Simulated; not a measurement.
CH7AlN2Sn at its PBE0-D4/def2-TZVP geometry, where that method's forces vanish. The species carries charge 0 and has multiplicity 1. Sn: def2 effective core potential. The bonds changed during the relaxation, so this is another structure than the one it started from.

```xyz
12

N    -0.5291   -1.6431    1.4577
Sn    1.2194   -1.3566    0.4465
C     0.6531    1.7492    0.6999
N     0.5347    0.7204   -0.0099
Al   -0.2495    0.2252   -1.6859
H    -1.3917   -1.2667    1.0865
H    -0.7035   -2.5668    1.8291
H     0.4186   -1.3448   -1.4328
H     1.1422    1.7294    1.6809
H     0.2703    2.7246    0.3768
H     0.4656    0.9121   -2.9286
H    -1.8300    0.1171   -1.5202
```

(1) What forces (eV/Å) does PBE-D4/def2-TZVPP give on these atoms in the Gaussian-basis code of the program? (An estimate is asked.)

## Answers

(1) The program gave:
```
N1  -0.010  0.140  0.239
Sn2  0.491 -0.204 -0.059
C3   0.070  0.482  0.362
N4  -0.120 -0.417 -0.424
Al5 -0.024 -0.058 -0.127
H6  -0.300  0.122 -0.122
H7  -0.062 -0.318  0.120
H8  -0.017 -0.026 -0.094
H9   0.107  0.010  0.224
H10 -0.081  0.225 -0.064
H11  0.048  0.053 -0.080
H12 -0.102 -0.008  0.025
```

Wall times of runs on this molecule (12 atoms): PBE-D4/def2-TZVPP single point, 8 s; PBE0-D4/def2-TZVPP single point, 9 s; PBE0-D4/def2-TZVP relaxation, 46 s. They ran on one NVIDIA H100 GPU, with 2 threads of AMD EPYC 7R13. The hosts and some GPUs were shared, and the program was a development build.
